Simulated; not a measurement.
Polarisabilities and homonuclear dispersion coefficients (atomic units). Code: a radial shooting solver on a logarithmic mesh with Libxc functionals. Model: non-relativistic Kohn-Sham, PBE, spin-unpolarised, spherical densities, point nucleus. Response by self-consistent Sternheimer equations with the Hartree and adiabatic LDA kernel. For heavy and open-shell atoms this level of theory can miss by tens of per cent. "Uncoupled" leaves out the induced potential. Quadrupole and octupole values are given only where no p, d or f shell is open. The Sternheimer factor gamma scales a distant field gradient at the nucleus by 1 - gamma.

\begin{tabular}{lrrrrrrrrr}
species & configuration & alpha1 (bohr^3) & alpha1, uncoupled & alpha2 (bohr^5) & alpha3 (bohr^7) & C6 & C8 & Sternheimer gamma & recommended alpha1 \\ \hline
Po & [Hg] 6p4 & 50.26 & 82.58 & - & - & - & - & - & 44 +/- 4 \\
Md2+ & [Rn] 5f13 & 8.260 & 17.10 & - & - & 63.48 & - & - & - \\
Mo & [Kr] 4d5 5s1 & 91.44 & 159.5 & - & - & 986.5 & - & - & 87 +/- 6 \\
La+ & [Xe] 5d2 & 44.83 & 56.30 & - & - & 356.9 & - & - & - \\
No2+ & [Rn] 5f14 & 7.921 & 16.32 & 23.80 & 185.4 & 60.06 & 972.4 & -129 & - \\
W & [Xe] 4f14 5d4 6s2 & 89.88 & 187.4 & - & - & 1154 & - & - & 68 +/- 15 \\
Ti+ & [Ar] 3d2 4s1 & 46.05 & 66.90 & - & - & 289.6 & - & - & - \\
\end{tabular}

Recommended values: Schwerdtfeger and Nagle, table of static dipole polarisabilities (2023 update), measured or computed.

Beside tabulated values, note that relativity, absent from the non-relativistic runs, is large for the heavy elements, and spin-unpolarised runs miss the spin-polarisation part of the exchange energy of open shells.

Cost: 7 timed runs behind this took 0.36 to 0.83 s of wall time each (median 0.76 s), on one thread (processor not recorded).
